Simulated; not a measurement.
Mn III, configuration [Ar] 3d4.75 4f0.25 (fractional occupations, a model configuration).

Method: non-relativistic Kohn-Sham, LDA (Slater exchange, Perdew-Zunger correlation), spin-polarised, spherical densities, point nucleus; open shells are filled with parallel spins first; computed with a radial shooting solver on a logarithmic mesh with Libxc functionals.

Energy parts (hartree):
total: -1147.53612
kinetic: 1146.16405
electron-nucleus: -2711.95969
Hartree: 467.35428
exchange-correlation: -49.09475

Orbitals (lengths in bohr, moments of r in powers of bohr; r(90%) holds 90 % of the orbital's charge):
orbital,occ.,eigenvalue (hartree),<r^4>,<r>,r(90%),<r^2>
1s up,1,-234.4500,0.00006639,0.06167,0.110,0.005100
1s down,1,-234.4497,0.00006638,0.06167,0.110,0.005100
2s up,1,-27.64636,0.01567,0.2834,0.439,0.09478
2s down,1,-27.56267,0.01554,0.2829,0.438,0.09441
2p up,3,-23.83768,0.01180,0.2488,0.408,0.07612
2p down,3,-23.77374,0.01166,0.2483,0.407,0.07574
3s up,1,-3.90568,1.176,0.8594,1.29,0.8524
3s down,1,-3.72820,1.206,0.8634,1.29,0.8610
3p up,3,-2.81766,1.606,0.9030,1.39,0.9603
3p down,3,-2.64400,1.677,0.9100,1.41,0.9768
3d up,4.75,-1.06973,5.522,1.098,1.87,1.536
3d down,0,-0.90921,7.176,1.150,1.98,1.710
4f up,0.25,-0.18548,4232,6.969,10.0,53.95
4f down,0,-0.17270,5165,7.330,10.5,59.64

The highest occupied level is 4f up at -5.047 eV. The configuration is held as typed, so some empty levels lie below it. Spin moment in Bohr magnetons: 5. The density falls to 0.001 e/bohr^3 at r = 2.99 bohr. The spin density at the nucleus is -0.920 e/bohr^3 (1s -0.060, 2s -1.682, 3s 0.822), a Fermi contact field of -48.2 T.

The calculation behind this took 0.12 s (wall time) on one thread (processor not recorded).
